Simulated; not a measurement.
Reactions of BBrFH3OSi (`OB(F)[SiH2]Br`).

Isolated molecules relaxed with PBE0-D4/def2-TZVP; ΔE leaves out vibrations. CCSD(T)/CBS adds triple-zeta CCSD(T) − MP2 to the extrapolated MP2 energy (def2 sets, frozen cores). This one scheme is used for every species. DFT in def2-TZVPP. For Br, Ge outer-core shells are correlated without core-valence functions, which leaves a few kJ/mol of doubt a bond. Scalar relativity is left out up to krypton. One conformer a species, not always the lowest.

```json
{"reaction": "`OB(F)[SiH2]Br` + H₂O → `OB(O)F` + `[SiH3]Br`", "CCSD/CBS(def2) (kcal/mol)": "-33.9", "MP2/CBS(def2) (kcal/mol)": "-33.4", "ωB97X-V (kcal/mol)": "-33.4", "CCSD(T)/CBS(def2) (kcal/mol)": "-32.8"}
{"reaction": "`OB(F)[SiH2]Br` + `[SiH3][O][GeH2][SiH3]` → `[SiH3]O[SiH2]Br` + `O[B](F)[GeH2][SiH3]`", "CCSD/CBS(def2) (kcal/mol)": "-23.6", "MP2/CBS(def2) (kcal/mol)": "-24.5", "ωB97X-V (kcal/mol)": "-21.2", "CCSD(T)/CBS(def2) (kcal/mol)": "-23.3"}
{"reaction": "`OB(F)[SiH2]Br` → `OBF` + `[SiH]Br`", "CCSD/CBS(def2) (kcal/mol)": "40.5", "MP2/CBS(def2) (kcal/mol)": "44.2", "ωB97X-V (kcal/mol)": "44.5", "CCSD(T)/CBS(def2) (kcal/mol)": "41.3"}
{"reaction": "`OB(F)[SiH2]Br` + `COC(O)Cl` → `CO[SiH2]B(O)F` + `OC(Cl)Br`", "CCSD/CBS(def2) (kcal/mol)": "7.6", "MP2/CBS(def2) (kcal/mol)": "6.5", "ωB97X-V (kcal/mol)": "8.4", "CCSD(T)/CBS(def2) (kcal/mol)": "7.3"}
{"reaction": "`OB(F)[SiH2]Br` + HCl → `Cl[SiH2]Br` + `OBF`", "CCSD/CBS(def2) (kcal/mol)": "-27.7", "MP2/CBS(def2) (kcal/mol)": "-29.8", "ωB97X-V (kcal/mol)": "-26.5", "CCSD(T)/CBS(def2) (kcal/mol)": "-27.2"}
{"reaction": "`OB(F)[SiH2]Br` + `OCF` → `FCO[SiH2]Br` + `OBF`", "CCSD/CBS(def2) (kcal/mol)": "-27.9", "MP2/CBS(def2) (kcal/mol)": "-29.2", "ωB97X-V (kcal/mol)": "-26.4", "CCSD(T)/CBS(def2) (kcal/mol)": "-27.3"}
{"reaction": "`OB(F)[SiH2]Br` → `OB(F)Br` + `[SiH2]`", "CCSD/CBS(def2) (kcal/mol)": "56.8", "MP2/CBS(def2) (kcal/mol)": "61.8", "ωB97X-V (kcal/mol)": "60.5", "CCSD(T)/CBS(def2) (kcal/mol)": "57.9"}
{"reaction": "`OB(F)[SiH2]Br` + CH₃SH → `CSB(O)F` + `[SiH3]Br`", "CCSD/CBS(def2) (kcal/mol)": "-18.5", "MP2/CBS(def2) (kcal/mol)": "-20.2", "ωB97X-V (kcal/mol)": "-18.2", "CCSD(T)/CBS(def2) (kcal/mol)": "-18.4"}
{"reaction": "`OB(F)[SiH2]Br` + `CCCl` → `CB(O)F` + `ClC[SiH2]Br`", "CCSD/CBS(def2) (kcal/mol)": "-13.4", "MP2/CBS(def2) (kcal/mol)": "-14.5", "ωB97X-V (kcal/mol)": "-12.3", "CCSD(T)/CBS(def2) (kcal/mol)": "-13.1"}
{"reaction": "`OB(F)[SiH2]Br` + `[SiH3]S` → `OB(F)S[SiH3]` + `[SiH3]Br`", "CCSD/CBS(def2) (kcal/mol)": "-18.0", "MP2/CBS(def2) (kcal/mol)": "-19.8", "ωB97X-V (kcal/mol)": "-17.7", "CCSD(T)/CBS(def2) (kcal/mol)": "-17.9"}
```

Largest T1 diagnostic: 0.014, for `[SiH2]`.

Wall-clock times of runs on species here (2 to 12 atoms): PBE0-D4/def2-TZVPP single point (25 runs), 0.2 to 8.1 s each on 2 to 4 threads; wB97X-V/def2-TZVPP single point (25 runs), 0.5 to 15 s each on 2 to 4 threads; CCSD(T)/def2-TZVPP single point (25 runs), 0.25 s to 6.9 min each on 2 to 4 threads, plus one NVIDIA H100 GPU for one of the runs; PBE0-D4/def2-TZVP relaxation (25 runs), 0.65 s to 12 min each on 2 to 4 threads, plus one NVIDIA H100 GPU for one of the runs; PBE0-D4/def2-TZVP vibrational analysis (19 runs), 0.8 s to 3 min each on 2 to 4 threads, plus one NVIDIA H100 GPU for one of the runs. They ran on various AMD EPYC, Arm Neoverse and Intel Xeon processors (where recorded). Some hosts and some GPUs were shared, so the times are rough. The program was a development build.
